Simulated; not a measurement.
Results of a calculation; reference values are marked as such.
The manganese ion Mn4+, configuration [Ar] 3d2.75 4s0.25 (fractional occupations, a model configuration).

Level of theory: Dirac Kohn-Sham, LDA (Slater exchange, Perdew-Wang correlation), spin-unpolarised, spherical densities, point nucleus; open shells fill j = l - 1/2 first (a radial shooting solver on a logarithmic mesh with Libxc functionals).

Energy parts (eV):
total: -31347.817
kinetic: 31739.902
electron-nucleus: -73689.827
Hartree: 11907.117
exchange-correlation: -1305.008

Orbitals (lengths in bohr, moments of r in powers of bohr; <r^-3> diverges for s and p1/2):
orbital  occ.  eigenvalue (eV)   <r^-3>   <1/r>       <r^4>      <r>  small-component weight
1s1/2       2        -6474.911        -   24.88  0.00006442  0.06101                8.04e-03
2s1/2       2        -805.0266        -   5.310     0.01499   0.2799                1.46e-03
2p1/2       2        -699.4271        -   5.260     0.01125   0.2454                1.44e-03
2p3/2       4        -689.0320    408.1   5.174     0.01171   0.2484                1.42e-03
3s1/2       2        -144.1997        -   1.706       1.005   0.8323                3.33e-04
3p1/2       2        -113.5933        -   1.597       1.273   0.8627                3.00e-04
3p3/2       4        -112.2072    54.76   1.578       1.318   0.8704                2.96e-04
3d3/2    2.75         -63.1061    5.563   1.327       2.560   0.9541                2.17e-04
3d5/2       0         -62.9411    5.484   1.323       2.584   0.9566                2.16e-04
4s1/2    0.25         -43.1823        -  0.6351       37.39    2.125                7.72e-05
4p1/2       0         -35.4160        -  0.5721       56.79    2.347                6.60e-05
4p3/2       0         -35.1903    8.953  0.5680       58.12    2.361                6.55e-05
4d3/2       0         -23.8885   0.8964  0.4587       144.5    2.930                4.74e-05
4d5/2       0         -23.8616   0.8860  0.4581       145.2    2.933                4.73e-05
5s1/2       0         -20.2621        -  0.3272       518.4    4.169                3.20e-05
4f5/2       0         -16.0222  0.05386  0.3155       346.2    3.644                2.13e-05
4f7/2       0         -16.0214  0.05383  0.3155       346.3    3.644                2.13e-05

The highest occupied level is 4s1/2 at -43.182 eV. The configuration is held as typed, so some empty levels lie below it. Summed over all electrons, <r^2> = 11.87 bohr^2, which gives a Langevin (diamagnetic) susceptibility term of -9.4 x 10^-6 cm^3/mol.

Timing: the run behind this took 0.12 s of wall time on one thread (processor not recorded).
